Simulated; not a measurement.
Polarisabilities and homonuclear dispersion coefficients (atomic units). All-electron calculation, scalar-relativistic Kohn-Sham, LDA (Slater exchange, VWN5 correlation), spin-unpolarised, spherical densities, finite nucleus; Fermi nuclear charge, rms radius of each element as measured or else 0.836 A^(1/3) + 0.57 fm. Program: a radial shooting solver on a logarithmic mesh with Libxc functionals. Response by self-consistent Sternheimer equations with the Hartree and adiabatic LDA kernel, the relativistic mass of each level held fixed and spin-orbit coupling left out. For heavy and open-shell atoms this level of theory can miss by tens of per cent. "Uncoupled" leaves out the induced potential. Quadrupole and octupole values are given only where no p, d or f shell is open.

| species | configuration | alpha1 (bohr^3) | alpha1, uncoupled | alpha2 (bohr^5) | alpha3 (bohr^7) | C6 | C8 | recommended alpha1 |
|---|---|---|---|---|---|---|---|---|
| Sr | [Kr] 5s2 | 178.3 | 326.1 | 4483 | 110100 | 2755 | 348500 | 197.2 +/- 0.2 |
| Np+ | [Rn] 5f4 6d1 7s1 | 66.94 | 115.9 | - | - | - | - | - |
| As3+ | [Ar] 3d10 4s2 | 6.521 | 11.13 | 14.04 | 56.62 | 20.29 | 274.1 | - |
| Th+ | [Rn] 6d1 7s2 | 81.92 | 138.2 | - | - | 1159 | - | - |
| Rh | [Kr] 4d8 5s1 | 53.21 | 91.44 | - | - | 471.9 | - | 66 +/- 10 |

Recommended values: Schwerdtfeger and Nagle, table of static dipole polarisabilities (2023 update), measured or computed.

Beside tabulated values, note that spin-unpolarised runs miss the spin-polarisation part of the exchange energy of open shells.

Run times: 5 timed runs behind this needed 0.67 to 3.6 s of wall time each (median 1.6 s), on one thread (processor not recorded).
